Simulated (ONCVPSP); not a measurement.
## Cutoff test, holmium (Ho), ONCV

| Item | Value |
| --- | --- |
| Element | holmium (Ho) |
| Generator | ONCVPSP 4.0.1 |
| Type | optimised norm-conserving Vanderbilt (ONCV) |
| Functional | PBEsol |
| Relativity | scalar-relativistic |
| Frozen core | [Xe] 4f10 |
| Valence charge | 3 |
| Reference configuration | 5d1 6s2 |
| Partial waves | 6s: rc 2.95 bohr, ncon 4, nbas 7, qcut 1.9 1/bohr, 3 projectors, debl 0.4 Ha; p scattering state at 0.42 Ha: rc 2.95 bohr, ncon 5, nbas 8, qcut 2.4 1/bohr, local; 5d: rc 3.55 bohr, ncon 5, nbas 10, qcut 5.3 1/bohr, 2 projectors, debl 1.5 Ha |
| Local potential | the p channel |
| Core correction | Teter function, fcfact 4.25, rcfact 1.7 |

In the p channel the program set the typed energies aside and used 0.050 Ha.

For each optimised wave give the share of its norm inside rc, the residual kinetic energy above qcut (Ha) and the cutoffs (Ha) for errors of 10, 1, 0.1 and 0.01 mHa per electron.

```json
{"wave": "6s", "norm inside rc": "0.276", "residual KE": "2.2e-03", "10 mHa": "1.2", "1 mHa": "2.5", "0.1 mHa": "8.7", "0.01 mHa": "12.0"}
{"wave": "s projector 2", "norm inside rc": "0.197", "residual KE": "5.5e-03", "10 mHa": "1.6", "1 mHa": "5.5", "0.1 mHa": "17.7", "0.01 mHa": "20.7"}
{"wave": "s projector 3", "norm inside rc": "0.139", "residual KE": "1.7e-02", "10 mHa": "1.9", "1 mHa": "5.5", "0.1 mHa": "17.6", "0.01 mHa": "27.2"}
{"wave": "p projector 1", "norm inside rc": "0.202", "residual KE": "2.3e-02", "10 mHa": "8.1", "1 mHa": "19.7", "0.1 mHa": "22.9", "0.01 mHa": "26.9"}
{"wave": "5d", "norm inside rc": "0.753", "residual KE": "2.5e-09", "10 mHa": "5.7", "1 mHa": "7.7", "0.1 mHa": "9.3", "0.01 mHa": "10.7"}
{"wave": "d projector 2", "norm inside rc": "0.237", "residual KE": "2.6e-07", "10 mHa": "6.9", "1 mHa": "9.1", "0.1 mHa": "10.8", "0.01 mHa": "12.2"}
```

The occupied waves need 7.7 Ha and 9.3 Ha for 1 and 0.1 mHa. The cutoffs count occupied waves only; projector 1 of the p channel, the hardest unoccupied one, needs 20 Ha at the loose tolerance. Note: ghosts flagged at negative energy: s at -46.7 eV, s at -16.0 eV; no localised positive-energy state flagged. A true bound ghost makes a file unfit for plane-wave use. Its largest configuration-test error is -626 meV.

Timing: the ONCVPSP run behind this took 5.5 s of wall time on one thread (processor not recorded).
